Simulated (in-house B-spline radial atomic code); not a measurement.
Ionisation energies with and without relativity, with size and susceptibility from the Dirac run. Dirac energy differences include first-order Breit, QED and recoil terms. NIST's values go from ground level to ground level; the uncertainty of those that are theory runs from under 0.1 % in few-electron ions to several per cent in heavy many-electron ones. Computed with a B-spline radial code for spherical atoms: non-relativistic Hartree-Fock and Dirac-Hartree-Fock, averages of the configuration (point nuclei without relativity, finite nuclei with it).

For ions that NIST doesn't list, the configuration is carried over from the isoelectronic series.

```
 ion           configuration     configuration after  ionisation non-relativistic (eV)  ionisation Dirac Breit and QED (eV)  tabulated value (eV)  radius at density 0.001 (bohr)  diamagnetic susceptibility (10⁻⁶ cm³/mol)
 F2+            [He] 2s2 2p3            [He] 2s2 2p2                             59.30                                59.29              62.70798                           2.442                                     -4.001
 P2+            [Ne] 3s2 3p1                [Ne] 3s2                             29.43                                29.42              30.20264                           3.478                                    -11.138
 S2+            [Ne] 3s2 3p2            [Ne] 3s2 3p1                             33.31                                33.30                 34.86                           3.402                                    -11.981
Cu2+                [Ar] 3d9                [Ar] 3d8                             36.14                                35.84                36.841                           2.829                                     -11.91
Gd2+            [Xe] 4f7 5d1                [Xe] 4f7                             19.56                                18.92                 20.54                           3.707                                    -33.677
Er2+               [Xe] 4f12               [Xe] 4f11                             25.69                                20.97                  22.7                           3.298                                    -28.928
Pt2+           [Xe] 4f14 5d8           [Xe] 4f14 5d7                             31.62                                30.45                    29                            3.52                                    -33.265
Ra2+  [Xe] 4f14 5d10 6s2 6p6  [Xe] 4f14 5d10 6s2 6p5                             32.43                                33.29                    31                           3.934                                     -45.99
Am2+                [Rn] 5f7                [Rn] 5f6                             26.01                                19.20                  21.7                           3.683                                    -44.258
Bk2+                [Rn] 5f9                [Rn] 5f8                             28.55                                20.97                  21.6                           3.595                                    -43.029
Fl2+      [Rn] 5f14 6d10 7s2      [Rn] 5f14 6d10 7s1                             23.68                                33.60                     -                           3.719                                    -49.193
```

Run times: 44 timed runs behind this took 0.03 to 2.5 s of wall time each (median 0.49 s), on one thread (processor not recorded).
